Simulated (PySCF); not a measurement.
CH₄FGaO, SMILES [F][Ga]([OH])[CH3]. Atoms are numbered in the order given.

```xyz
8

Ga     0.0113    -0.0009     0.0000
F     -1.5635     0.7894     0.0000
C      0.1968    -1.9280     0.0000
H     -0.2919    -2.3495     0.8904
H      1.2583    -2.2096     0.0000
H     -0.2919    -2.3495    -0.8904
O      1.3507     1.1645     0.0000
H      1.0616     2.0835     0.0000
```

Geometry optimised at PBE0-D3(BJ)/def2-SVP. The structure was generated by enumeration; whether it is a known compound was not checked. Other conformers were not sampled.

The numbers are results of PBE/def2-TZVP (PySCF), not measurements.

Atomic charges (e):

```csv
atom,IAO,meta-Löwdin
Ga1,1.10,0.96
F2,-0.52,-0.49
C3,-0.75,-0.57
H4,0.18,0.15
H5,0.18,0.15
H6,0.18,0.15
O7,-0.73,-0.68
H8,0.36,0.34
```
